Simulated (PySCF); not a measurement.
# Two-photon absorption: `O=c1cccc(C)cc1`, C8H8O

Geometry (Å), atoms numbered from 1 in this order:
```xyz
17

C     2.6120    0.4578   -0.1845
C     1.1362    0.1815   -0.1424
C     0.6869   -1.1040   -0.2679
C    -0.6553   -1.5992   -0.2591
C    -1.8438   -0.9529   -0.1267
C    -2.1383    0.4718    0.0511
O    -3.2992    0.8466    0.1504
C    -1.0547    1.4644    0.1126
C     0.2942    1.3390    0.0320
H     2.9440    0.9559    0.7410
H     3.1981   -0.4624   -0.3085
H     2.8591    1.1379   -1.0163
H     1.4561   -1.8722   -0.3937
H    -0.7279   -2.6853   -0.3802
H    -2.7570   -1.5554   -0.1513
H    -1.4556    2.4740    0.2485
H     0.8481    2.2814    0.1133
```

The calculation used TDDFT CAM-B3LYP/aug-cc-pVDZ excited states, vertical, gas phase (PySCF 2.14.0). Geometry: PBE0-D3(BJ)/def2-SVP.

Singlets 1 and 2 lie within 0.01 eV of each other, so their separate moments and overlaps can depend on how they mix.

(1) Give the one- and two-photon strengths of the lowest singlets.

Results:

(1) δ for parallel linear polarisation; σ at the peak of a Lorentzian of half width 0.1 eV, single beam; Ω is circular over linear.
| state | E (eV) | f | photon λ (nm) | δ (au) | σ (GM) | Ω | main |
| --- | --- | --- | --- | --- | --- | --- | --- |
| S1 | 3.94 | 0.084 | 629 | 1.56 | 0.01 | 1.20 | HOMO→LUMO 0.97 |
| S2 | 3.95 | 0.000 | 627 | <0.1 | 0.00 | – | HOMO−1→LUMO+1 0.93 |
| S3 | 4.23 | 0.000 | 586 | 0.15 | 0.00 | 1.50 | HOMO−1→LUMO 0.96 |
| S4 | 4.66 | 0.156 | 532 | 110 | 0.88 | 0.34 | HOMO→LUMO+1 0.82, HOMO−2→LUMO 0.16 |
| S5 | 5.79 | 0.003 | 428 | 20.4 | 0.25 | 1.50 | HOMO→LUMO+2 0.83 |
| S6 | 6.25 | 0.657 | 397 | 47.5 | 0.68 | 1.38 | HOMO−2→LUMO 0.75, HOMO→LUMO+1 0.14 |

Among these, the strongest one-photon state is S6, the strongest two-photon state S4, with a dipole change of 0.9 D (relaxed, norm of the difference vector).

Cost: the PySCF run behind this (17 atoms in its input) took 68 s of wall time on one thread of Intel Xeon 6975P-C. The host was shared, so the time is rough.
